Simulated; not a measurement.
The numbers below are computed, except where a source is named.
Q: These are the eigenvalues of the occupied orbitals of an atom or ion with whole-number occupations (hartree). Level of theory: non-relativistic Kohn-Sham, LDA (Slater exchange, Perdew-Wang correlation), spin-unpolarised, spherical densities, point nucleus (a radial shooting solver on a logarithmic mesh with Libxc functionals).

| orbital | eigenvalue |
|---|---|
| 1s | -5551.492 |
| 2s | -1002.365 |
| 2p | -976.2309 |
| 3s | -269.9833 |
| 3p | -256.5867 |
| 3d | -231.4561 |
| 4s | -76.03297 |
| 4p | -69.41911 |
| 4d | -56.95422 |
| 4f | -39.36836 |
| 5s | -18.46796 |
| 5p | -15.57015 |
| 5d | -10.29243 |
| 5f | -3.53029 |
| 6s | -2.89910 |
| 6p | -1.93983 |
| 6d | -0.45904 |
| 7s | -0.18869 |

Which element is it, and in what charge state? The configuration may be excited.

A: Z = 112, copernicium, charge 0: Cn in [Rn] 5f14 6d10 7s2. The list shows which subshells hold electrons but not how many an open one holds; the 1s level, -5551.5 hartree, gives Z - s = 105.4 by -(Z - s)^2/2, which with screening narrows Z to a few neighbours, and the depths of the outer levels then fix element, charge and occupations together.

The calculation behind this took 0.13 s of wall time on one thread (processor not recorded).
